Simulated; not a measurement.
The nuclear charge of the rutherfordium ion Rf+ is varied continuously with 103 electrons held in [Rn] 5f14 6d1 7s2. Calculated with a radial shooting solver on a logarithmic mesh with Libxc functionals: scalar-relativistic Kohn-Sham, PBE, spin-unpolarised, spherical densities, finite nucleus; Fermi nuclear charge, rms radius 5.95 fm (estimated from 0.836 A^(1/3) + 0.57 fm). By the Hellmann-Feynman theorem dE/dZ = E(electron-nucleus)/Z, the electronic potential at the nucleus (averaged over a nucleus of fixed radius). The scalar-relativistic energy here is not variational (the density holds large components alone), so the two differ by a part that grows with Z.

| Z | E (hartree) | E(electron-nucleus)/Z (hartree) | HOMO | e(HOMO) (eV) | <r> HOMO (bohr) |
|---|---|---|---|---|---|
| 103 | -37491.9186 | -944.000 | 6d | -1.316 | 3.332 |
| 103.1 | -37587.9892 | -945.717 | 6d | -1.964 | 3.162 |
| 103.2 | -37684.2383 | -947.435 | 6d | -2.659 | 3.027 |
| 103.3 | -37780.6661 | -949.156 | 6d | -3.394 | 2.916 |
| 103.4 | -37877.2727 | -950.879 | 6d | -4.164 | 2.822 |
| 103.5 | -37974.0585 | -952.603 | 6d | -4.967 | 2.741 |
| 103.6 | -38071.0237 | -954.330 | 6d | -5.799 | 2.670 |
| 103.7 | -38168.1684 | -956.059 | 6d | -6.659 | 2.606 |
| 103.8 | -38265.4931 | -957.791 | 6d | -7.545 | 2.549 |
| 103.9 | -38362.9979 | -959.526 | 6d | -8.456 | 2.497 |
| 104 | -38460.6832 | -961.262 | 6d | -9.390 | 2.449 |
| 104.1 | -38558.5492 | -963.002 | 6d | -10.346 | 2.405 |
| 104.2 | -38656.5962 | -964.744 | 6d | -11.324 | 2.365 |
| 104.3 | -38754.8246 | -966.489 | 6d | -12.322 | 2.327 |
| 104.4 | -38853.2346 | -968.236 | 6d | -13.340 | 2.292 |
| 104.5 | -38951.8265 | -969.987 | 6d | -14.378 | 2.259 |
| 104.6 | -39050.6006 | -971.740 | 6d | -15.433 | 2.228 |
| 104.7 | -39149.5573 | -973.496 | 6d | -16.507 | 2.198 |
| 104.8 | -39248.6968 | -975.255 | 6d | -17.599 | 2.171 |
| 104.9 | -39348.0196 | -977.018 | 6d | -18.708 | 2.144 |
| 105 | -39447.5258 | -978.783 | 6d | -19.833 | 2.119 |

The central difference of E at Z = 104 is -977.756 hartree, to compare with the third column; the second derivative is -18.1 hartree.

Run times: 21 timed runs behind this needed 0.19 to 0.21 s of wall time each (median 0.2 s), on one thread (processor not recorded).
